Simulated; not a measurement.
Sg I, 106 electrons, occupied as [Hg] 5f14 6p5.5 6d4 7s2 6f0.5 (fractional occupations, a model configuration). Calculated with a radial shooting solver on a logarithmic mesh with Libxc functionals: non-relativistic Kohn-Sham, MS2 meta-GGA, spin-polarised, spherical densities, point nucleus; open shells are filled with parallel spins first (spin-orbit coupling, left out, can overturn this in heavy ions); meta-GGA in the generalised Kohn-Sham scheme; relativity is left out, which matters for an element this heavy.

Unscreened Slater integrals over Kohn-Sham orbitals (hartree). They are taken over the spin-up orbitals.

F0(6f,6f): 0.034344
F2(6f,6f): 0.021603
F4(6f,6f): 0.015295
F6(6f,6f): 0.011673
F0(6f,7s): 0.040344
G3(6f,7s): 1.4221e-05
F0(6f,6d): 0.040345
F2(6f,6d): 0.00041053
F4(6f,6d): 1.4105e-05
G1(6f,6d): 3.5736e-06
G3(6f,6d): 2.0392e-06
G5(6f,6d): 1.3949e-06
F0(6f,6p): 0.040345
F2(6f,6p): 0.00020907
G2(6f,6p): 4.6819e-07
G4(6f,6p): 3.1587e-07
F0(7s,7s): 0.25890
F0(7s,6d): 0.30640
G2(7s,6d): 0.065333
F0(7s,6p): 0.32078
G1(7s,6p): 0.020929
F0(6d,6d): 0.44532
F2(6d,6d): 0.23595
F4(6d,6d): 0.15705
F0(6d,6p): 0.50729
F2(6d,6p): 0.25559
G1(6d,6p): 0.30296
G3(6d,6p): 0.18945
F0(6p,6p): 0.61105
F2(6p,6p): 0.33686

Derived for the open shells (J is the average intra-shell exchange parameter used in DFT+U). 6p: J = F2/5 = 0.06737 hartree. 6d: Racah B = F2/49 - 5 F4/441 = 0.003035 hartree, C = 35 F4/441 = 0.01246 hartree, C/B = 4.11, F4/F2 = 0.666, J = (F2 + F4)/14 = 0.02807 hartree. 6f: F4/F2 = 0.708, F6/F2 = 0.540, J = (286 F2 + 195 F4 + 250 F6)/6435 = 0.001877 hartree.

The calculation behind this took 0.67 s on one thread (processor not recorded).
